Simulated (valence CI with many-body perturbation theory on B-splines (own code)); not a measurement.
# Bk14+: M1 decay

Computed by configuration interaction combined with many-body perturbation theory (CI+MBPT): five valence electrons over a frozen Dirac-Fock core [Xe] 4f14 5d10, a basis of 7 s, 7 p, 7 d, 7 f, 4 g, 2 h functions for each j, with the one-electron correlation potential Σ1 (screened to all orders), the two-electron term Σ2, the three-electron term Σ3, Breit, model QED; selected single and double excitations, second order for the rest, scaled by the run's own slope (own B-spline code, finite nucleus).

No measured spectrum was set against this ion. As an estimate, terms of the open shell hold to a few per cent of their energy, and close levels can change places; configurations with another count of f electrons can be misplaced by thousands of cm⁻¹. Core correlation moves these levels by up to 28000 cm⁻¹, and in measured spectra 5 to 20 % of such shifts remained as error; rates that hang on mixing are uncertain with them. Among the levels kept, up to 750 cm⁻¹ of a level comes from second order outside the variational space, and about a tenth of that is noise between levels of different J, which matters for small intervals. The lowest computed level is not the ground level that NIST lists (°, for many ions itself from theory). Only levels of the ground parity were solved; by the run's estimate the other parity begins above the list, which can be wrong where configurations are misplaced.

Lines 1 to 50 of 120 in falling wavelength, among levels below 19.882 eV, chosen from the decays that carry over 1 % of a level's rate. Wavelengths and rates use the calculated energies, so an error of 2000 cm⁻¹ moves a line at 2334 nm by 47 % and its rate by three times that or more. S is in atomic units (e²a₀⁴ for E2 and M2, e²a₀⁶ for E3), for M1 in squared Bohr magnetons. Weak lines are less certain than strong ones. Lines between different terms over intervals too small for the method are left out, as are lines whose strength nearly cancels.

Levels are named by their leading jj configuration (3d3/2^4 stands for four electrons in 3d with j = 3/2), which in mixed levels can hold well under half, so a name can repeat and another be missing. Letters in brackets count levels of one name in rising energy.

| λ vac (nm) | Upper | Lower | Type | A (s⁻¹) | S (a.u.) |
| --- | --- | --- | --- | --- | --- |
| 2334 | (5f5/2 5f7/2 6s^2 6p1/2) J=3/2 [b] | (5f5/2 5f7/2 6s^2 6p1/2) J=5/2 [b] | M1 | 7.55e-01 | 1.42e+00 |
| 2072 | (5f5/2 5f7/2 6s^2 6p1/2) J=3/2 [b] | (5f5/2 5f7/2 6s^2 6p1/2) J=1/2 | M1 | 7.42e-01 | 9.80e-01 |
| 1918 | (5f5/2 5f7/2 6s^2 6p1/2) J=1/2 | (5f5/2^2 6s^2 6p1/2) J=1/2 | M1 | 2.44e+00 | 1.28e+00 |
| 1676 | (5f5/2 5f7/2 6s^2 6p1/2) J=1/2 | (5f5/2 5f7/2 6s^2 6p1/2) J=3/2 [a] | M1 | 2.50e+00 | 8.74e-01 |
| 1656 | (5f7/2^2 6s^2 6p1/2) J=11/2 | (5f5/2 5f7/2 6s^2 6p1/2) J=9/2 [b] | M1 | 1.97e+00 | 3.98e+00 |
| 1560 | (5f5/2 5f7/2 6s^2 6p1/2) J=9/2 [b] | (5f5/2 5f7/2 6s^2 6p1/2) J=7/2 [a] | M1 | 1.48e+00 | 2.09e+00 |
| 1136 | (5f5/2 5f7/2 6s^2 6p1/2) J=9/2 [a] | (5f5/2^2 6s^2 6p1/2) J=7/2 | M1 | 1.01e+01 | 5.48e+00 |
| 996.2 | (5f5/2 5f7/2 6s^2 6p1/2) J=3/2 [b] | (5f5/2^2 6s^2 6p1/2) J=1/2 | M1 | 1.46e+01 | 2.14e+00 |
| 926.7 | (5f5/2 5f7/2 6s^2 6p1/2) J=3/2 [b] | (5f5/2 5f7/2 6s^2 6p1/2) J=3/2 [a] | M1 | 9.03e-01 | 1.07e-01 |
| 910.6 | (5f7/2^2 6s^2 6p1/2) J=7/2 | (5f5/2 5f7/2 6s^2 6p1/2) J=7/2 [b] | M1 | 1.02e+01 | 2.29e+00 |
| 896.6 | (5f5/2 5f7/2 6s^2 6p1/2) J=3/2 [a] | (5f5/2 5f7/2 6s^2 6p1/2) J=5/2 [a] | M1 | 9.66e+00 | 1.03e+00 |
| 892.5 | (5f5/2 5f7/2 6s^2 6p1/2) J=5/2 [a] | (5f5/2^2 6s^2 6p1/2) J=3/2 | M1 | 2.42e+01 | 3.82e+00 |
| 830.3 | (5f5/2 5f7/2 6s^2 6p1/2) J=7/2 [b] | (5f5/2 5f7/2 6s^2 6p1/2) J=7/2 [a] | M1 | 2.19e+00 | 3.71e-01 |
| 823.5 | (5f5/2 5f7/2 6s^2 6p1/2) J=7/2 [a] | (5f5/2^2 6s^2 6p1/2) J=5/2 | M1 | 2.70e+01 | 4.48e+00 |
| 810.1 | (5f5/2^2 5f7/2 6s^2) J=11/2 [a] | (5f5/2^3 6s^2) J=9/2 | M1 | 6.80e+01 | 1.61e+01 |
| 781.7 | (5f7/2^2 6s^2 6p1/2) J=3/2 | (5f5/2 5f7/2 6s^2 6p1/2) J=3/2 [b] | M1 | 5.31e+00 | 3.76e-01 |
| 728.9 | (5f7/2^2 6s^2 6p1/2) J=9/2 | (5f5/2 5f7/2 6s^2 6p1/2) J=7/2 [b] | M1 | 7.08e+00 | 1.02e+00 |
| 716.5 | (5f7/2^2 6s^2 6p1/2) J=5/2 | (5f5/2 5f7/2 6s^2 6p1/2) J=3/2 [b] | M1 | 1.99e+01 | 1.62e+00 |
| 706.3 | (5f5/2^2 6s^2 6p1/2) J=7/2 | (5f5/2^2 6s^2 6p1/2) J=9/2 | M1 | 1.38e+00 | 1.45e-01 |
| 683.7 | (5f7/2^2 6s^2 6p1/2) J=11/2 | (5f5/2 5f7/2 6s^2 6p1/2) J=9/2 [a] | M1 | 3.23e+01 | 4.59e+00 |
| 680.2 | (5f5/2 5f7/2 6s^2 6p1/2) J=5/2 [a] | (5f5/2^2 6s^2 6p1/2) J=5/2 | M1 | 3.49e+00 | 2.44e-01 |
| 651.6 | (5f5/2 5f7/2 6s^2 6p1/2) J=13/2 | (5f5/2 5f7/2 6s^2 6p1/2) J=11/2 [a] | M1 | 6.44e+01 | 9.25e+00 |
| 602.7 | (5f5/2 5f7/2 6s^2 6p1/2) J=11/2 [b] | (5f7/2^2 6s^2 6p1/2) J=11/2 | M1 | 1.37e+01 | 1.33e+00 |
| 601.9 | (5f7/2^2 6s^2 6p1/2) J=7/2 | (5f5/2 5f7/2 6s^2 6p1/2) J=9/2 [b] | M1 | 4.37e+00 | 2.83e-01 |
| 585.6 | (5f7/2^2 6s^2 6p1/2) J=3/2 | (5f5/2 5f7/2 6s^2 6p1/2) J=5/2 [b] | M1 | 6.52e+00 | 1.94e-01 |
| 576.2 | (5f7/2^2 6s^2 6p1/2) J=13/2 | (5f5/2 5f7/2 6s^2 6p1/2) J=13/2 | M1 | 3.38e+01 | 3.36e+00 |
| 575.1 | (5f5/2 5f7/2 6s^2 6p1/2) J=9/2 [b] | (5f5/2^2 6s^2 6p1/2) J=7/2 | M1 | 5.10e+01 | 3.59e+00 |
| 567.6 | (5f7/2^2 6s^2 6p1/2) J=3/2 | (5f5/2 5f7/2 6s^2 6p1/2) J=1/2 | M1 | 2.42e+01 | 6.56e-01 |
| 549.4 | (5f5/2^3 6s^2) J=9/2 | (5f7/2^2 6s^2 6p1/2) J=9/2 | M1 | 1.03e+00 | 6.30e-02 |
| 548.2 | (5f7/2^2 6s^2 6p1/2) J=5/2 | (5f5/2 5f7/2 6s^2 6p1/2) J=5/2 [b] | M1 | 6.11e+01 | 2.24e+00 |
| 516.7 | (5f7/2^2 6s^2 6p1/2) J=9/2 | (5f5/2 5f7/2 6s^2 6p1/2) J=9/2 [b] | M1 | 4.27e+01 | 2.18e+00 |
| 503.2 | (5f5/2^2 6s^2 6p1/2) J=9/2 | (5f7/2 6s^2 6p1/2^2) J=7/2 | M1 | 6.97e-02 | 3.29e-03 |
| 494.6 | (5f5/2 5f7/2 6s^2 6p1/2) J=5/2 [b] | (5f5/2 5f7/2 6s^2 6p1/2) J=7/2 [a] | M1 | 6.69e+00 | 1.80e-01 |
| 488.6 | (5f7/2^2 6s^2 6p1/2) J=7/2 | (5f5/2 5f7/2 6s^2 6p1/2) J=5/2 [a] | M1 | 8.48e+01 | 2.93e+00 |
| 466.0 | (5f7/2 6s^2 6p1/2^2) J=7/2 | (5f5/2 6s^2 6p1/2^2) J=5/2 | M1 | 1.21e+02 | 3.63e+00 |
| 453.4 | (5f5/2 5f7/2 6s^2 6p1/2) J=11/2 [a] | (5f5/2^2 6s^2 6p1/2) J=9/2 | M1 | 2.45e+02 | 1.02e+01 |
| 447.3 | (5f5/2 5f7/2 6s^2 6p1/2) J=3/2 [a] | (5f5/2^2 6s^2 6p1/2) J=3/2 | M1 | 3.72e+01 | 4.94e-01 |
| 441.9 | (5f5/2 5f7/2 6s^2 6p1/2) J=11/2 [b] | (5f5/2 5f7/2 6s^2 6p1/2) J=9/2 [b] | M1 | 8.84e+00 | 3.39e-01 |
| 435.6 | (5f5/2 5f7/2 6s^2 6p1/2) J=9/2 [a] | (5f5/2^2 6s^2 6p1/2) J=9/2 | M1 | 3.71e+01 | 1.14e+00 |
| 434.4 | (5f5/2 5f7/2 6s^2 6p1/2) J=7/2 [b] | (5f5/2^2 6s^2 6p1/2) J=7/2 | M1 | 1.80e+01 | 4.38e-01 |
| 434.3 | (5f7/2^2 6s^2 6p1/2) J=7/2 | (5f5/2 5f7/2 6s^2 6p1/2) J=7/2 [a] | M1 | 2.35e+01 | 5.71e-01 |
| 424.0 | (5f7/2^2 6s^2 6p1/2) J=3/2 | (5f5/2 5f7/2 6s^2 6p1/2) J=3/2 [a] | M1 | 1.33e+02 | 1.50e+00 |
| 413.5 | (5f5/2 5f7/2 6s^2 6p1/2) J=7/2 [b] | (5f5/2^2 6s^2 6p1/2) J=5/2 | M1 | 1.02e+02 | 2.15e+00 |
| 404.1 | (5f7/2^2 6s^2 6p1/2) J=5/2 | (5f5/2 5f7/2 6s^2 6p1/2) J=3/2 [a] | M1 | 2.32e+01 | 3.40e-01 |
| 397.8 | (5f5/2 5f7/2 6s^2 6p1/2) J=7/2 [a] | (5f5/2^2 6s^2 6p1/2) J=9/2 | M1 | 8.58e+00 | 1.60e-01 |
| 388.2 | (5f7/2^2 6s^2 6p1/2) J=9/2 | (5f5/2 5f7/2 6s^2 6p1/2) J=7/2 [a] | M1 | 1.48e+02 | 3.22e+00 |
| 386.8 | (5f5/2 5f7/2 6s^2 6p1/2) J=3/2 [a] | (5f5/2^2 6s^2 6p1/2) J=5/2 | M1 | 4.17e+00 | 3.58e-02 |
| 378.5 | (5f7/2^2 6s^2 6p1/2) J=5/2 | (5f5/2 5f7/2 6s^2 6p1/2) J=7/2 [b] | M1 | 7.68e+00 | 9.27e-02 |
| 357.9 | (5f7/2^2 6s^2 6p1/2) J=9/2 | (5f5/2 5f7/2 6s^2 6p1/2) J=9/2 [a] | M1 | 9.00e+01 | 1.53e+00 |
| 353.1 | (5f5/2 5f7/2 6s^2 6p1/2) J=1/2 | (5f5/2^2 6s^2 6p1/2) J=3/2 | M1 | 3.20e+00 | 1.04e-02 |

Time and hardware: the run behind this took 16 min on one thread of Intel Xeon at 2.3 GHz. The host was shared, so the time is rough.
